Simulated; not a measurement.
The gradient vanishes at this geometry of IrH3.

```xyz
4

Ir     0.1127     0.1874     0.3228
H      1.6032    -0.3189    -0.1438
H     -1.0758     1.2330    -0.1126
H     -0.6403    -1.1016    -0.0664
```
Charge 0, spin multiplicity 3.

A frequency calculation with B3LYP (VWN5)/def2-TZVP with def2 ECPs, unrestricted as run follows. What does it show?

Minimum. Modes (cm⁻¹): 304, 439, 856, 1822, 2070, 2384. At this level the state lies 35.7 kcal/mol above the end found at multiplicity 1. At this point <S²> = 2.00. Spin–orbit coupling is left out, which matters for heavy atoms.
